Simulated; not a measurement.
C4H9BO2 (SMILES CB1C[C@H](CO)O1), singlet, geometry from GFN2-xTB. Base run: PBE0/6-31G run with an electronic-structure code.

Here is a job for the program.
Input:
```yaml
crystal:
  periodic: [false, false, false]
  atoms:
    - {symbol: C, position_ang: [2.89767737, 0.66343032, 0.25323009]}
    - {symbol: B, position_ang: [1.42353474, 0.18783267, -0.02006234]}
    - {symbol: C, position_ang: [0.22904389, 0.52413886, -1.02558385]}
    - {symbol: C, position_ang: [-0.43392485, -0.59702124, -0.19768611]}
    - {symbol: C, position_ang: [-1.66262613, -0.19346203, 0.61246294]}
    - {symbol: O, position_ang: [-2.79302405, -0.01239695, -0.20203602]}
    - {symbol: O, position_ang: [0.71745616, -0.77765823, 0.63561987]}
    - {symbol: H, position_ang: [3.34612797, 0.13469948, 1.08892452]}
    - {symbol: H, position_ang: [2.93309172, 1.72883757, 0.46981772]}
    - {symbol: H, position_ang: [3.52606954, 0.50559648, -0.62061080]}
    - {symbol: H, position_ang: [-0.26921341, 1.48746581, -0.93267690]}
    - {symbol: H, position_ang: [0.33639606, 0.29312478, -2.08232602]}
    - {symbol: H, position_ang: [-0.63969279, -1.51490850, -0.75789737]}
    - {symbol: H, position_ang: [-1.91793102, -0.98584673, 1.31954273]}
    - {symbol: H, position_ang: [-1.43132505, 0.71995081, 1.18114339]}
    - {symbol: H, position_ang: [-2.57767502, 0.62984269, -0.88881476]}
basis:
  gaussian:
    orbitals: 6-31G
hamiltonian:
  xc: pbe0
```

Each row names what was changed in the base input (with any setting that the change needs).

```csv
change,E (Eh),core-seconds (rough)
base,-332.66725,5
functional = PBE-QIDH,-332.38098,8
functional = wB97M-V,-332.91351,20
functional = B2PLYP,[?],7
functional = BHLYP,-332.85117,3
functional = PBE0-DH,-332.57947,6
functional = wB97X-V,[?],20
functional = pbe,-332.63900,4
functional = blyp,-332.91811,5
functional = blyp; dispersion = d3bj,[?],4
functional = r2scan,-332.85846,8
functional = b3lyp5,-332.85754,7
functional = lc_wpbe,[?],5
```

**Question.** Fill in the missing entries.

**Answer.** 
- functional = B2PLYP, E (Eh): -332.57741
- functional = wB97X-V, E (Eh): -332.95253
- functional = blyp; dispersion = d3bj, E (Eh): -332.94286
- functional = lc_wpbe, E (Eh): -332.84619

Total energies compare only within one method and basis.
